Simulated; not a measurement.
Values are calculated unless marked as measured or tabulated.
All-electron atom: the europium ion Eu3+ in [Xe] 4f5 5d1 (not the ground configuration).

Level of theory: scalar-relativistic Kohn-Sham, PBE, spin-polarised, spherical densities, finite nucleus; open shells are filled with parallel spins first (spin-orbit coupling, left out, can overturn this in heavy ions); Fermi nuclear charge, rms radius 5.1115 fm (a radial shooting solver on a logarithmic mesh with Libxc functionals).

Energy parts (eV):
| part | energy |
|---|---|
| total | -295014.12 |
| kinetic | 316026.07 |
| electron-nucleus | -716747.01 |
| Hartree | 112259.23 |
| exchange-correlation | -6552.42 |

Orbitals (lengths in bohr, moments of r in powers of bohr; r(max) is where P^2 peaks):
| orbital | occ. | eigenvalue (eV) | r(max) |
|---|---|---|---|
| 1s down | 1 | -48401.24 | 0.01420 |
| 1s up | 1 | -48401.24 | 0.01420 |
| 2s up | 1 | -7981.677 | 0.08056 |
| 2s down | 1 | -7981.596 | 0.08056 |
| 2p up | 3 | -7116.070 | 0.06513 |
| 2p down | 3 | -7116.011 | 0.06513 |
| 3s up | 1 | -1790.034 | 0.2289 |
| 3s down | 1 | -1788.069 | 0.2288 |
| 3p up | 3 | -1520.599 | 0.2245 |
| 3p down | 3 | -1518.643 | 0.2244 |
| 3d up | 5 | -1159.939 | 0.1839 |
| 3d down | 5 | -1158.417 | 0.1838 |
| 4s up | 1 | -389.4830 | 0.5268 |
| 4s down | 1 | -384.8100 | 0.5267 |
| 4p up | 3 | -300.4815 | 0.5495 |
| 4p down | 3 | -295.8466 | 0.5493 |
| 4d up | 5 | -176.3496 | 0.5711 |
| 4d down | 5 | -171.7639 | 0.5708 |
| 5s up | 1 | -77.8996 | 1.203 |
| 5s down | 1 | -75.1860 | 1.212 |
| 5p up | 3 | -55.0453 | 1.347 |
| 5p down | 3 | -52.7817 | 1.360 |
| 4f up | 5 | -41.7832 | 0.5763 |
| 4f down | 0 | -37.5183 | 0.5779 |
| 5d up | 1 | -27.0540 | 1.748 |
| 5d down | 0 | -25.5160 | 1.775 |

The highest occupied level is 5d up at -27.054 eV. The configuration is held as typed, so some empty levels lie below it. The electron density at the nucleus is 6.057e+05 e/bohr^3 (large components only). The spin density at the nucleus is -1.52 e/bohr^3 (1s 0.00, 2s -0.85, 3s -11.87, 4s 1.95, 5s 9.25). Spin moment in Bohr magnetons: 6. Summed over all electrons, <r^2> = 38.09 bohr^2, which gives a Langevin (diamagnetic) susceptibility term of -30.2 x 10^-6 cm^3/mol. The density falls to 0.001 e/bohr^3 at r = 3.47 bohr.

Timing: the calculation behind this needed 0.38 s of wall time on one thread (processor not recorded).
